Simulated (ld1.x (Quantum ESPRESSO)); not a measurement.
copper (Cu): PAW pseudisation with PW91, scalar-relativistic reference atom.

| Quantity | Value |
| --- | --- |
| Element | copper (Cu) |
| Generator | ld1.x (Quantum ESPRESSO) 7.5 |
| Type | PAW |
| Functional | PW91 |
| Relativity | scalar-relativistic |
| Frozen core | [Ar] |
| Valence charge | 11 |
| Reference configuration | 3d10 4s1 4p0 |
| Partial waves | 4s (bound): rcut 1.75, rcutus 1.95 bohr; 4s channel at 0.1 Ry: rcut 1.75, rcutus 1.95 bohr; 4p (bound, empty): rcut 2.00, rcutus 2.50 bohr; 4p channel at 4.45 Ry: rcut 2.00, rcutus 2.50 bohr; 3d (bound): rcut 1.10, rcutus 1.30 bohr; 3d channel at 1.3 Ry: rcut 1.10, rcutus 1.30 bohr |
| Local potential | all-electron potential smoothed inside 1.95 bohr (lloc = -1) |
| Core correction | Bessel-smoothed model core inside 1.05 bohr |
| Augmentation charge | BESSEL, radius 0.80 bohr |

Task: Does the generator finish with these settings?

Result: Yes, a potential is produced and its reference levels are reproduced.

Task: Estimate the cutoffs (Ry, on a coarse ladder) from which the occupation-weighted sum of valence levels, in a spherical-Bessel basis at the reference potential, stays within 10 and 1 mRy of its value at 400 Ry.

Result: 70 Ry and 120 Ry.

Task: What does a ghost test show?

Result: No extra level below or beside the all-electron valence levels (s, p, d, f tested).

Task: Is the overlap operator S = 1 + Σ q|β⟩⟨β| positive definite (Bessel basis up to 400 Ry)?

Result: Yes: its lowest eigenvalue is 0.45 (s channel).

Task: Which valence shell sets the plane-wave cutoff?

Result: 3d: its level needs 70 Ry to come within 1 mRy, against 10 Ry for 4s.

Task: Tests: 3d10 4s0 4p0; 3d9 4s0 4p0; 3d8 4s0 4p0; 3d10 4s0 4p1; 3d9 4s1 4p1; 3d9 4s1 4p0; 3d7 4s0 4p0. Which has the largest error in its energy relative to the reference configuration, and how large is it?

Result: 3d7 4s0 4p0, with -1770 meV (all-electron minus pseudo) on +128.61 eV.

Time and hardware: the calculation behind this took 2.8 s (wall time) on one thread (processor not recorded).
